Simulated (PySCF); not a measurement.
Someone meant to run WB97X/def2-SV(P) (PySCF) on IPb (SMILES [I][Pb]), doublet, at a GFN2-xTB geometry (such geometries of metal compounds can be far from the true shape) (the spin is typed, not shown lowest) (core potentials on I, Pb).

Input for PySCF:
```python
from pyscf import gto, scf, dft

mol = gto.M(
    atom='''
Pb    0.00000000    0.00000000    1.27464098
I     0.00000000    0.00000000    1.69264065
''',
    basis='def2-sv(p)',
    ecp={'I': 'def2-sv(p)', 'Pb': 'def2-sv(p)'},
    spin=1,
    verbose=4,
)

mf = dft.UKS(mol)
mf.xc = 'wb97x'
mf.kernel()
```

The log (banner, timings and long lists left out):

```
PySCF version 2.14.0

[INPUT] verbose = 4
[INPUT] num. atoms = 2
[INPUT] num. electrons = 47
[INPUT] charge = 0
[INPUT] spin (= nelec alpha-beta = 2S) = 1
[INPUT] symmetry False subgroup None
[INPUT] Mole.unit = angstrom
[INPUT] Symbol           X                Y                Z      unit          X                Y                Z       unit  Magmom
[INPUT]  1 Pb     0.000000000000   0.000000000000   1.274640980000 AA    0.000000000000   0.000000000000   2.408722359347 Bohr   0.0
[INPUT]  2 I      0.000000000000   0.000000000000   1.692640650000 AA    0.000000000000   0.000000000000   3.198627255806 Bohr   0.0

nuclear repulsion = 696.286353541858
number of shells = 20
number of NR pGTOs = 122
number of NR cGTOs = 52
basis = def2-sv(p)
ecp = {'I': 'def2-sv(p)', 'Pb': 'def2-sv(p)'}

******** <class 'pyscf.dft.uks.UKS'> ********
method = UKS
initial guess = minao
damping factor = 0
level_shift factor = 0
DIIS = <class 'pyscf.scf.diis.CDIIS'>
diis_start_cycle = 1
diis_space = 8
diis_damp = 0
SCF conv_tol = 1e-09
SCF conv_tol_grad = None
SCF max_cycles = 50
direct_scf = True
direct_scf_tol = 1e-13
number electrons alpha = 24  beta = 23
XC library pyscf.dft.libxc version 7.1.2
    S. Lehtola, C. Steigemann, M. J. T. Oliveira, and M. A. L. Marques,  SoftwareX 7, 1–5 (2018)
XC functionals = wb97x
    J.-D. Chai and M. Head-Gordon,  J. Chem. Phys. 128, 084106 (2008)
radial grids:
    Treutler-Ahlrichs [JCP 102, 346 (1995); DOI:10.1063/1.469408] (M4) radial grids

becke partition: Becke, JCP 88, 2547 (1988); DOI:10.1063/1.454033
pruning grids: <function nwchem_prune>
grids dens level: 3
symmetrized grids: False
atomic radii adjust function: <function treutler_atomic_radii_adjust>
small_rho_cutoff = 0
Set gradient conv threshold to 3.16228e-05
tot grids = 45192
init E= -137.826480365101

cycle= 1 E= -207.410157515472  delta_E= -69.6  |g|= 1.25  |ddm|=  275
cycle= 2 E= -207.863383780749  delta_E= -0.453  |g|= 0.476  |ddm|= 40.6
cycle= 3 E= -207.916553815426  delta_E= -0.0532  |g|= 0.0338  |ddm|= 6.34
cycle= 4 E= -207.917728217423  delta_E= -0.00117  |g|= 0.0108  |ddm|= 0.821
cycle= 5 E= -207.91796993079  delta_E= -0.000242  |g|= 0.00479  |ddm|= 0.318
cycle= 6 E= -207.918074523124  delta_E= -0.000105  |g|= 0.00264  |ddm|= 0.308
cycle= 7 E= -207.91813308969  delta_E= -5.86e-05  |g|= 0.00123  |ddm|= 0.359
cycle= 8 E= -207.918147458572  delta_E= -1.44e-05  |g|= 0.000346  |ddm|= 0.274
cycle= 9 E= -207.918148180001  delta_E= -7.21e-07  |g|= 0.000121  |ddm|= 0.058
cycle= 10 E= -207.918148270299  delta_E= -9.03e-08  |g|= 3.42e-05  |ddm|= 0.0152
cycle= 11 E= -207.91814827802  delta_E= -7.72e-09  |g|= 9.84e-06  |ddm|= 0.00442
cycle= 12 E= -207.918148278731  delta_E= -7.11e-10  |g|= 4.99e-06  |ddm|= 0.00104
Extra cycle  E= -207.918148278862  delta_E= -1.31e-10  |g|= 4.48e-06  |ddm|= 0.000185
converged SCF energy = -207.918148278862  <S^2> = 0.7741928  2S+1 = 2.0240482
```

Diagnose this run.

Atom 1 was placed far too close to atom 2. The run ends without an error, but with the wrong result: -207.91815 Eh against -490.68787 Eh for the correct input (282.77 Eh). Signs: nuclear repulsion 696.29 Eh in place of 104.44 Eh; <S^2> 0.77 in place of 0.75; electrons on the grid 47.005 in place of 47.000. Mend: move it back to a bonding distance.
```diff
     atom='''
-Pb    0.00000000    0.00000000    1.27464098
+Pb   -0.00000000   -0.00000000   -1.09402383
```
